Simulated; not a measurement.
## Nudged elastic band run: C$_{3}$H$_{10}$FNSi

Input file:

```yaml
crystal:
  periodic: [false, false, false]
  atoms:
    - { symbol: C, position_ang: [-1.400428, -1.448239, 0.02547] }
    - { symbol: C, position_ang: [0.037577, -1.491692, 0.57313] }
    - { symbol: Si, position_ang: [0.808621, 0.18933, 0.924764] }
    - { symbol: F, position_ang: [-0.21919, 1.02848, 1.933834] }
    - { symbol: C, position_ang: [1.045836, 1.287516, -0.599333] }
    - { symbol: "N", position_ang: [-0.248194, 1.568086, -1.242027] }
    - { symbol: H, position_ang: [-2.08689, -1.003034, 0.764212] }
    - { symbol: H, position_ang: [-1.456402, -0.83309, -0.885539] }
    - { symbol: H, position_ang: [-1.771891, -2.459831, -0.207394] }
    - { symbol: H, position_ang: [0.709611, -2.007731, -0.139456] }
    - { symbol: H, position_ang: [0.083778, -2.083765, 1.505548] }
    - { symbol: H, position_ang: [2.112011, 0.047676, 1.64985] }
    - { symbol: H, position_ang: [1.637094, 2.184646, -0.309947] }
    - { symbol: H, position_ang: [1.682129, 0.722774, -1.306724] }
    - { symbol: H, position_ang: [-0.116251, 2.183151, -2.047942] }
    - { symbol: H, position_ang: [-0.840311, 2.093125, -0.594246] }
basis:
  gaussian: { orbitals: cc-pVDZ }
hamiltonian:
  xc: b3lyp
neb:
  order_check: false
  images: 5
  f_tol: 0.05
  max_iterations: 34
  spring: { min: 2.0, max: 10.0 }
  final_atoms:
    - { symbol: C, position_ang: [-1.34314852, -1.41243903, -0.09082433] }
    - { symbol: C, position_ang: [0.00881019, -1.43259503, 0.64255742] }
    - { symbol: Si, position_ang: [0.87467766, 0.22930845, 0.86994477] }
    - { symbol: F, position_ang: [-0.09348338, 1.16264942, 1.85826519] }
    - { symbol: C, position_ang: [1.08333964, 1.27702189, -0.7032891] }
    - { symbol: "N", position_ang: [-0.15119863, 1.9446169, -1.17619671] }
    - { symbol: H, position_ang: [-2.06122304, -0.74045424, 0.40691018] }
    - { symbol: H, position_ang: [-1.2369751, -1.07310628, -1.13503648] }
    - { symbol: H, position_ang: [-1.79893712, -2.41574995, -0.12405869] }
    - { symbol: H, position_ang: [0.72027752, -2.10102, 0.12079305] }
    - { symbol: H, position_ang: [-0.11353008, -1.86637371, 1.6521138] }
    - { symbol: H, position_ang: [2.16681036, 0.02343203, 1.60173427] }
    - { symbol: H, position_ang: [1.84542923, 2.05408366, -0.51009554] }
    - { symbol: H, position_ang: [1.49839611, 0.66690754, -1.52566925] }
    - { symbol: H, position_ang: [-0.58808034, 2.42308706, -0.38330593] }
    - { symbol: H, position_ang: [-0.83406448, 1.23803327, -1.45964266] }
  initial_path:
    images:
      - { positions_ang: [[-1.400428, -1.448239, 0.02547], [0.037577, -1.491692, 0.57313], [0.808621, 0.18933, 0.924764], [-0.21919, 1.02848, 1.933834], [1.045836, 1.287516, -0.599333], [-0.248194, 1.568086, -1.242027], [-2.08689, -1.003034, 0.764212], [-1.456402, -0.83309, -0.885539], [-1.771891, -2.459831, -0.207394], [0.709611, -2.007731, -0.139456], [0.083778, -2.083765, 1.505548], [2.112011, 0.047676, 1.64985], [1.637094, 2.184646, -0.309947], [1.682129, 0.722774, -1.306724], [-0.116251, 2.183151, -2.047942], [-0.840311, 2.093125, -0.594246]] }
      - { positions_ang: [[-1.38300312, -1.46114586, 0.02168653], [0.03697847, -1.48629387, 0.55192129], [0.79084387, 0.18400685, 0.94240953], [-0.17837525, 0.97859615, 1.97987773], [1.02687377, 1.30926765, -0.55616296], [-0.26434029, 1.6506578, -1.16501651], [-2.07290367, -1.0002328, 0.75964474], [-1.45345102, -0.83896235, -0.89946672], [-1.76146951, -2.45522895, -0.18924543], [0.69766224, -1.98366298, -0.17087031], [0.08029089, -2.10036925, 1.47256458], [2.11946003, 0.01337038, 1.64583445], [1.59112425, 2.21143166, -0.24995809], [1.63660433, 0.77678354, -1.27862602], [-0.26868151, 1.86099568, -1.95145046], [-0.62051348, 2.31818835, -0.86894236]] }
      - { positions_ang: [[-1.36557824, -1.47405272, 0.01790306], [0.03637995, -1.48089575, 0.53071258], [0.77306673, 0.1786837, 0.96005505], [-0.1375605, 0.92871229, 2.02592145], [1.00791154, 1.33101929, -0.51299292], [-0.28048658, 1.73322961, -1.08800601], [-2.05891734, -0.9974316, 0.75507748], [-1.45050003, -0.8448347, -0.91339444], [-1.75104802, -2.45062689, -0.17109686], [0.68571348, -1.95959496, -0.20228461], [0.07680378, -2.11697349, 1.43958116], [2.12690905, -0.02093524, 1.6418189], [1.54515451, 2.23821731, -0.18996918], [1.59107966, 0.83079309, -1.25052804], [-0.42111203, 1.53884037, -1.85495892], [-0.40071596, 2.54325169, -1.14363872]] }
      - { positions_ang: [[-1.34815336, -1.48695958, 0.0141196], [0.03578142, -1.47549762, 0.50950386], [0.7552896, 0.17336055, 0.97770058], [-0.09674575, 0.87882844, 2.07196518], [0.98894931, 1.35277094, -0.46982288], [-0.29663286, 1.81580141, -1.01099552], [-2.04493101, -0.9946304, 0.75051022], [-1.44754905, -0.85070704, -0.92732215], [-1.74062654, -2.44602484, -0.15294829], [0.67376473, -1.93552694, -0.23369892], [0.07331667, -2.13357774, 1.40659775], [2.13435808, -0.05524087, 1.63780336], [1.49918476, 2.26500297, -0.12998027], [1.54555499, 0.88480263, -1.22243006], [-0.57354254, 1.21668505, -1.75846737], [-0.18091844, 2.76831504, -1.41833508]] }
      - { positions_ang: [[-1.34648508, -1.46211939, -0.02086171], [0.02679101, -1.46119676, 0.55385505], [0.79508562, 0.19200985, 0.94178198], [-0.0956583, 0.97343543, 2.00073185], [1.02041275, 1.32752126, -0.54764495], [-0.24815479, 1.85873991, -1.06606258], [-2.05036168, -0.90990501, 0.63597688], [-1.37735773, -0.92484012, -0.99656026], [-1.7600634, -2.43593321, -0.14331842], [0.68926899, -1.99069129, -0.11553493], [0.01103442, -2.04450973, 1.48843643], [2.1451755, -0.02901657, 1.62578033], [1.61459959, 2.19469653, -0.25668536], [1.52983536, 0.81217094, -1.32350979], [-0.57838847, 1.61881905, -1.30008023], [-0.39863379, 2.25822112, -1.43210427]] }
      - { positions_ang: [[-1.3448168, -1.43727921, -0.05584302], [0.0178006, -1.44689589, 0.59820623], [0.83488164, 0.21065915, 0.90586337], [-0.09457084, 1.06804243, 1.92949852], [1.0518762, 1.30227158, -0.62546702], [-0.19967671, 1.90167841, -1.12112965], [-2.05579236, -0.82517963, 0.52144353], [-1.30716642, -0.9989732, -1.06579837], [-1.77950026, -2.42584158, -0.13368855], [0.70477325, -2.04585564, 0.00262906], [-0.05124783, -1.95544172, 1.57027511], [2.15599293, -0.00279227, 1.6137573], [1.73001441, 2.1243901, -0.38339045], [1.51411573, 0.73953924, -1.42458952], [-0.58323441, 2.02095305, -0.84169308], [-0.61634913, 1.74812719, -1.44587347]] }
      - { positions_ang: [[-1.34314852, -1.41243903, -0.09082433], [0.00881019, -1.43259503, 0.64255742], [0.87467766, 0.22930845, 0.86994477], [-0.09348338, 1.16264942, 1.85826519], [1.08333964, 1.27702189, -0.7032891], [-0.15119863, 1.9446169, -1.17619671], [-2.06122304, -0.74045424, 0.40691018], [-1.2369751, -1.07310628, -1.13503648], [-1.79893712, -2.41574995, -0.12405869], [0.72027752, -2.10102, 0.12079305], [-0.11353008, -1.86637371, 1.6521138], [2.16681036, 0.02343203, 1.60173427], [1.84542923, 2.05408366, -0.51009554], [1.49839611, 0.66690754, -1.52566925], [-0.58808034, 2.42308706, -0.38330593], [-0.83406448, 1.23803327, -1.45964266]] }
```

Command:

```bash
$ dft run input.yaml --threads 2 --pin off --max-ram 3072MiB --backend cpu --events-out ev --progress --plain --runs-dir out
```

Output, in part (warnings, iteration lines, the closing report on the highest movable image, with atoms numbered from 0):

```
NEB end point (image 0): max|allowed force component| = 8.274e-3 eV/Å (the criterion of neb.relax_end_points is 1.000e-2)
NEB end point (image 6): max|allowed force component| = 8.138e-3 eV/Å (the criterion of neb.relax_end_points is 1.000e-2)
NEB iter   1: max|band force component| = 2.178e2 eV/Å  barrier→ = 45.9175 eV  barrier← = 45.8412 eV  Δτ_max = 0.2000 Å  (183 SCF iters)
NEB iter   2: max|band force component| = 5.298e1 eV/Å  barrier→ = 14.2593 eV  barrier← = 14.1829 eV  Δτ_max = 0.2000 Å  (149 SCF iters)
NEB iter   3: max|band force component| = 3.064e1 eV/Å  barrier→ = 7.0165 eV  barrier← = 6.9402 eV  Δτ_max = 0.1996 Å  (146 SCF iters)
NEB iter   4: max|band force component| = 1.560e1 eV/Å  barrier→ = 3.8633 eV  barrier← = 3.7870 eV  Δτ_max = 0.1983 Å  (136 SCF iters)
NEB iter   5: max|band force component| = 7.169e0 eV/Å  barrier→ = 2.0833 eV  barrier← = 2.0070 eV  Δτ_max = 0.2000 Å  (137 SCF iters)
NEB iter   6: max|band force component| = 1.299e1 eV/Å  barrier→ = 3.4848 eV  barrier← = 3.4085 eV  Δτ_max = 0.1001 Å  (141 SCF iters)
NEB iter   7: max|band force component| = 4.219e0 eV/Å  barrier→ = 1.2854 eV  barrier← = 1.2091 eV  Δτ_max = 0.2000 Å  (139 SCF iters)
NEB iter   8: max|band force component| = 1.978e0 eV/Å  barrier→ = 0.5102 eV  barrier← = 0.4338 eV  Δτ_max = 0.1970 Å  (137 SCF iters)
NEB iter   9: max|band force component| = 1.020e0 eV/Å  barrier→ = 0.3579 eV  barrier← = 0.2816 eV  Δτ_max = 0.2000 Å  (135 SCF iters)
NEB iter  10: max|band force component| = 1.054e0 eV/Å  barrier→ = 0.2183 eV  barrier← = 0.1420 eV  Δτ_max = 0.0986 Å  (138 SCF iters)
NEB iter  11: max|band force component| = 3.936e-1 eV/Å  barrier→ = 0.1904 eV  barrier← = 0.1141 eV  CI = image 4  Δτ_max = 0.1762 Å  (141 SCF iters)
NEB iter  12: max|band force component| = 1.166e-1 eV/Å  barrier→ = 0.1874 eV  barrier← = 0.1111 eV  CI = image 4  Δτ_max = 0.0923 Å  (141 SCF iters)
NEB iter  13: max|band force component| = 8.795e-2 eV/Å  barrier→ = 0.1861 eV  barrier← = 0.1098 eV  CI = image 4  Δτ_max = 0.0702 Å  (142 SCF iters)
NEB iter  14: max|band force component| = 6.046e-2 eV/Å  barrier→ = 0.1850 eV  barrier← = 0.1087 eV  CI = image 4  Δτ_max = 0.0946 Å  (137 SCF iters)
NEB iter  15: max|band force component| = 5.561e-2 eV/Å  barrier→ = 0.1842 eV  barrier← = 0.1079 eV  CI = image 4  Δτ_max = 0.0656 Å  (139 SCF iters)
NEB iter  16: max|band force component| = 5.956e-2 eV/Å  barrier→ = 0.1840 eV  barrier← = 0.1077 eV  CI = image 4  Δτ_max = 0.0178 Å  (133 SCF iters)
NEB iter  17: max|band force component| = 2.718e-2 eV/Å  barrier→ = 0.1839 eV  barrier← = 0.1076 eV  CI = image 4  Δτ_max = 0.0000 Å  (249 SCF iters)
Total energy: -15360.92203802 eV, -564.5034728903 hartree
Atom 0 at    -1.344561    -1.368079    -0.089541 Å, force    -0.004471    -0.005308     0.002571 eV/Å
Atom 1 at     0.049100    -1.446777     0.557576 Å, force    -0.006873     0.000636    -0.001558 eV/Å
Atom 2 at     0.848051     0.212605     0.968837 Å, force     0.027178    -0.008503    -0.001170 eV/Å
Atom 3 at    -0.124105     0.961198     2.090428 Å, force    -0.009494     0.003213     0.003250 eV/Å
Atom 4 at     1.026352     1.366921    -0.519987 Å, force    -0.023941     0.002970    -0.008951 eV/Å
Atom 5 at    -0.223584     1.980189    -1.007940 Å, force     0.014264    -0.008595    -0.010066 eV/Å
Atom 6 at    -2.064741    -0.864866     0.576676 Å, force     0.001867    -0.001231    -0.000969 eV/Å
Atom 7 at    -1.319778    -0.803623    -1.036084 Å, force     0.000681     0.001563    -0.000634 eV/Å
Atom 8 at    -1.746608    -2.370102    -0.312504 Å, force    -0.000320     0.002115     0.000061 eV/Å
Atom 9 at     0.751281    -1.990504    -0.102952 Å, force    -0.000302     0.002775     0.000669 eV/Å
Atom 10 at     0.005059    -2.035133     1.492389 Å, force     0.001553     0.004987    -0.003714 eV/Å
Atom 11 at     2.186823     0.003979     1.604808 Å, force     0.001588     0.002122     0.002745 eV/Å
Atom 12 at     1.754445     2.158006    -0.253711 Å, force     0.002028    -0.002498     0.004620 eV/Å
Atom 13 at     1.536363     0.755526    -1.294651 Å, force    -0.000238     0.001015     0.004901 eV/Å
Atom 14 at    -1.050703     1.538562    -0.609803 Å, force    -0.003399     0.001034     0.002502 eV/Å
Atom 15 at    -0.306295     1.879500    -2.019340 Å, force    -0.000120     0.003705     0.005745 eV/Å
Dipole moment:     0.068076    -0.430862    -0.425524 e Å
```

It converged. Beside the main top the profile has a ripple of under 15 meV (maxima at images 1, 4), which may be a very shallow well or noise. Another band between the same ends (5 images) ends at a top of the same energy, where a vibrational analysis finds 1 clearly imaginary mode.

Final band (atoms are numbered from 1 in the order of the input):

```tsv
image	path coordinate (Å)	energy (eV)	dihedral Si3–C5–N6–H15 (°)
0	0.00	0.000	178
1	1.24	0.138	-128
2	2.47	0.125	-70
3	3.58	0.148	-51
4	4.39	0.184	-13
5	5.07	0.133	20
6	6.16	0.076	49
```

Time of the run: 13 min on 2 threads of Arm Neoverse N1 (shared host), peak memory 0.41 GiB.
